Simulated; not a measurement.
`C[O][Sn]([OH])([Cl])[Cl]` + `[SH][Zn][SH]` → `C[S][Zn][SH]` + `[OH][Sn]([OH])([Cl])[Cl]`  (substitution at a C–O bond)

Isolated molecules relaxed with PBE0-D4/def2-TZVP; ΔE leaves out vibrations. CCSD(T)/CBS adds triple-zeta CCSD(T) − MP2 to the extrapolated MP2 energy (def2 sets, frozen cores). Elements past krypton have def2 core potentials. For Sn outer-core shells are correlated without core-valence functions, which leaves a few kJ/mol of doubt a bond. Scalar relativity is left out up to krypton. One conformer a species, not always the lowest.

`C[O][Sn]([OH])([Cl])[Cl]`:

Z-matrix (Å, degrees):
```
C
O 1 1.415
H 1 1.096 2 112.0
H 1 1.096 2 112.0 3 -122.5
H 1 1.092 2 107.3 3 118.7
Sn 2 1.936 1 121.4 3 61.0
Cl 6 2.298 2 110.8 1 -59.0
O 6 1.931 2 105.9 1 -179.3
Cl 6 2.297 2 111.0 1 60.7
H 8 0.963 6 111.3 2 1.4
```

`[SH][Zn][SH]`:

Cartesian coordinates in Å:
```
S 0.023 -1.991 0.923
Zn -0.293 0.024 0.209
S -0.644 2.043 -0.480
H 1.339 -1.787 1.112
H -0.425 1.712 -1.765
```

`C[S][Zn][SH]`:

```xyz
8

C     0.850    1.476   -0.026
S     0.891    0.154    1.230
Zn   -0.286   -1.399    0.301
S    -1.441   -2.977   -0.628
H     1.429    2.304    0.385
H    -0.164    1.824   -0.214
H     1.314    1.161   -0.959
H    -2.593   -2.543   -0.088
```

`[OH][Sn]([OH])([Cl])[Cl]`:

Z-matrix (Å, degrees):
```
Sn
O 1 1.931
Cl 1 2.289 2 108.1
O 1 1.938 2 106.3 3 121.3
Cl 1 2.301 2 112.2 3 -119.3
H 2 0.963 1 111.6 3 -140.3
H 4 0.962 1 113.6 2 152.7
```

Question: Is it downhill or uphill in electronic energy at CCSD(T)/CBS, and by how much? (Best estimate.)

Answer: Computed: Downhill: ΔE = -7.2 kcal/mol.

Question: What do these levels give: HF/def2-TZVPP, HF/def2-QZVPP, MP2/def2-QZVPP, SCS-MP2/def2-QZVPP, HF/CBS(def2), CCSD/CBS(def2)? (Best estimate.)

Answer: The calculation gave: HF/def2-TZVPP -4.7, HF/def2-QZVPP -4.6, MP2/def2-QZVPP -8.3, SCS-MP2/def2-QZVPP -7.4, HF/CBS(def2) -4.6, CCSD/CBS(def2) -6.9 kcal/mol.

Largest T1 diagnostic among the species: 0.014.

In def2-TZVPP, CCSD(T) changes the Hartree–Fock value by −1.6 kcal/mol (the triples alone add −0.3 kcal/mol) and MP2 by −3.1 kcal/mol.

Wall times of runs on species here (5 to 10 atoms): PBE0-D4/def2-TZVPP single point (4 runs), 1.7 to 5.5 s each on 2 to 4 threads, plus one NVIDIA H100 GPU for one of the runs; MP2/def2-QZVPP single point (2 runs), 7 to 8.5 s each on 2 to 4 threads, plus one NVIDIA H100 GPU for one of the runs; CCSD(T)/def2-TZVPP single point (2 runs), 13 to 66 s each on 2 to 4 threads, plus one NVIDIA H100 GPU for one of the runs; PBE0-D4/def2-TZVP vibrational analysis (3 runs), 66 s to 2.1 min each on 2 to 4 threads. They ran on AMD EPYC 7R13 or Intel Xeon Platinum 8488C (where recorded). Some hosts and some GPUs were shared, and the program was a development build.
